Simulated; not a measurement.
Reactions of CH$_{8}$ClNSi$_{2}$ (`[SiH3]CN[SiH2]Cl`).

Computed with an electronic-structure code on PBE0-D4/def2-TZVP structures; ΔE is electronic, products minus reactants. CCSD(T)/CBS adds triple-zeta CCSD(T) − MP2 to the extrapolated MP2 energy (def2 sets, frozen cores). This one scheme is used for every species. DFT in def2-TZVPP. For Ge outer-core shells are correlated without core-valence functions, which leaves a few kJ/mol of doubt a bond. Scalar relativity is left out up to krypton. One conformer a species, not always the lowest.

```tsv
reaction	r2SCAN-D4 (eV)	MP2/CBS(def2) (eV)	HF/CBS(def2) (eV)	CCSD(T)/CBS(def2) (eV)
`[SiH3]CN[SiH2]Cl` + `CNC(C)C` → `CC(C)N(C)[SiH2]Cl` + `NC[SiH3]`	0.02	-0.02	0.12	0.00
`[SiH3]CN[SiH2]Cl` + `FCS` → `FCS[SiH2]Cl` + `NC[SiH3]`	0.06	0.07	0.19	0.09
`[SiH3]CN[SiH2]Cl` + H–F → `FCN[SiH2]Cl` + SiH₄	0.30	0.56	0.12	0.45
`[SiH3]CN[SiH2]Cl` + `O[CH2][AlH][Cl]` → `[SiH3]O[CH2][AlH][Cl]` + `CN[SiH2]Cl`	-1.17	-1.18	-1.23	-1.15
`[SiH3]CN[SiH2]Cl` + `[CH3][Ge][OH]` → `[CH3][Ge][O][SiH3]` + `CN[SiH2]Cl`	-1.14	-1.20	-1.44	-1.17
`[SiH3]CN[SiH2]Cl` + H–F → `F[SiH2]NC[SiH3]` + HCl	-0.40	-0.30	-0.48	-0.36
`[SiH3]CN[SiH2]Cl` → `NC[SiH3]` + `[SiH]Cl`	2.87	2.95	2.64	2.73
`[SiH3]CN[SiH2]Cl` → `CN[SiH]([SiH3])Cl`	-0.17	-0.07	-0.03	-0.12
`[SiH3]CN[SiH2]Cl` + `CC[SiH2]O` → `CC[SiH2]O[SiH3]` + `CN[SiH2]Cl`	-1.23	-1.27	-1.52	-1.25
`[SiH3]CN[SiH2]Cl` + H₂ → `CN[SiH2]Cl` + SiH₄	-0.35	-0.30	-0.65	-0.36
```

Largest T1 diagnostic: 0.014, for `[CH3][Ge][OH]`.

Wall times of runs on species here (2 to 19 atoms): PBE0-D4/def2-TZVPP single point (21 runs), 0.05 to 6.5 s each on 2 to 4 threads, plus one NVIDIA H100 GPU for 2 of the runs; PBE0-D4/def2-TZVP vibrational analysis (15 runs), 0.15 s to 7.9 min each on 2 to 4 threads. They ran on various AMD EPYC, Arm Neoverse and Intel Xeon processors (where recorded). Some hosts and some GPUs were shared with other jobs. The program was a development build.
